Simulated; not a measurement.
One elementary step

Start structure (CH₈AsBO, closed shell), relaxed at PBE0-D4/def2-TZVP:

```csv
atom,x (Å),y (Å),z (Å)
B1,-0.3735,0.0832,1.2237
O2,-0.1500,-1.2017,0.9052
C3,-1.0533,-1.9372,0.1089
H4,-1.4060,0.6197,0.9179
H5,0.4622,0.6291,1.8881
H6,2.6288,1.3623,-0.8682
As7,1.1453,1.6480,-1.0261
H8,-1.2769,-2.8813,0.6096
H9,-0.5854,-2.1535,-0.8548
H10,-1.9809,-1.3816,-0.0573
H11,1.2683,3.0298,-0.4075
H12,1.3215,2.1833,-2.4396
```

The step: CH₅BO ([BH2][O][CH3]) + AsH₃ → BAsH₄ ([BH2][AsH2]) + CH₄O ([CH3][OH]) (still joined by a long B–O bond); bonds formed: B1–As7, O2–H6; bonds broken: H6–As7; bonds weakened to dative contacts: B1–O2. Program: an electronic-structure code. Basis: def2-TZVPP and def2-QZVPP. Cores are frozen in the correlated methods. Filled d shells of the heavier atoms are correlated. The def2 sets are not built for correlating such inner shells, so the correlated values are less sure here. Extrapolation: Hartree–Fock as exp(−7.88 √X), correlation as X^−2.97. Energies below are by CCSD(T) at an estimated basis limit (MP2 extrapolated from triple and quadruple zeta, plus CCSD(T) − MP2 in triple zeta).

Question: What are the electronic barrier and the energy of the step, from the start structure to the end structure? (An estimate is asked for; the value comes from the calculation.)

Answer: The calculation gives: Barrier 38.41 kcal/mol; step energy 13.34 kcal/mol (uphill); reverse barrier, their difference, 25.07 kcal/mol. Barrier and step energy count from the start structure, the reverse barrier from the end structure.

The saddle point: One imaginary mode of 1204i cm⁻¹.
```json
{"pair": "B1–As7", "start (Å)": "3.13", "saddle (Å)": "2.26", "end (Å)": "2.07"}
{"pair": "O2–H6", "start (Å)": "4.18", "saddle (Å)": "1.30", "end (Å)": "0.97"}
{"pair": "B1–O2", "start (Å)": "1.34", "saddle (Å)": "1.52", "end (Å)": "1.63"}
{"pair": "H6–As7", "start (Å)": "1.52", "saddle (Å)": "1.83", "end (Å)": "2.92"}
```

Zero-point energy (harmonic, PBE0-D4): ZPE is 54.45 kcal/mol at the start and 54.20 kcal/mol at the saddle, so the barrier goes from 38.41 to 38.17 kcal/mol.

T1 diagnostic: at most 0.013.

Labels in which every atom is bracketed show which atoms are joined, not bond orders.

For scale, one of the runs: CCSD(T)/def2-TZVPP, 253 basis functions, launched by `dft run in.yaml --threads 8 --pin off --events-out ev --progress --plain --max-ram 19148MiB`. Time: 2.2 min of wall clock on 8 CPU threads of an Intel Xeon; the host was shared. Peak host memory: 5.8 GiB.
